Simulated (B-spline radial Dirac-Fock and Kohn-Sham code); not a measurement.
**Cf⁹⁴⁺: scattering cross sections and density moments**

System: Cf⁹⁴⁺, [He] 2s2.

Input file task.json (cfg lists n, l and occupation; rrms is the nuclear radius in fm):

```json
{"items": [{
  "Z": 98,
  "q": 94,
  "cfg": [[1, 0, 2], [2, 0, 2]],
  "A": 251,
  "rrms": 5.8435,
  "do": ["scatter"],
  "s": [0.0, 0.05, 0.1, 0.15, 0.2, 0.25, 0.3, 0.35, 0.4, 0.45, 0.5, 0.6, 0.7, 0.8, 0.9, 1.0, 1.1, 1.2, 1.4, 1.6, 1.8, 2.0, 2.5, 3.0, 3.5, 4.0, 5.0, 6.0],
  "pz": [0, 0.1, 0.2, 0.3, 0.4, 0.5, 0.6, 0.8, 1.0, 1.2, 1.4, 1.6, 1.8, 2.0, 2.5, 3.0, 4.0, 5.0, 7.0, 10.0, 15.0, 20.0, 30.0, 40.0, 60.0, 100.0],
  "hv_scatter": [1000, 5000, 8047.8, 20000, 50000, 100000, 200000, 1000000]
}]}
```

Run with: `python xray_run.py task.json out`

Method: Dirac-Fock densities. Computed with a radial finite-basis atomic code.

```
Sum of ⟨r⟩                          : 0.1235 bohr
Sum of ⟨r²⟩                         : 0.006347 bohr²
Sum of ⟨1/r⟩                        : 349.85 per bohr
Langevin diamagnetic susceptibility : -0.00503 × 10⁻⁶ cm³/mol
Lamb shielding (α²/3)Σ⟨1/r⟩         : 6210 ppm
```

Coherent scattering is the Thomson cross section weighted by f₀², without anomalous dispersion; incoherent scattering is Klein-Nishina weighted by S. The Lamb formula is the non-relativistic shielding expression. Electron correlation is left out. A dash stands where the photon energy is too low for the impulse approximation behind that column.

| hν (keV) | coherent (b) | incoherent (b) | incoherent per electron (b) |
| --- | --- | --- | --- |
| 1 | 10.64 | – | – |
| 5 | 10.62 | – | – |
| 8.0478 | 10.59 | – | – |
| 20 | 10.33 | – | – |
| 50 | 8.950 | – | – |
| 100 | 6.174 | – | – |
| 200 | 3.245 | – | – |
| 1000 | 0.3534 | 0.7408 | 0.185 |
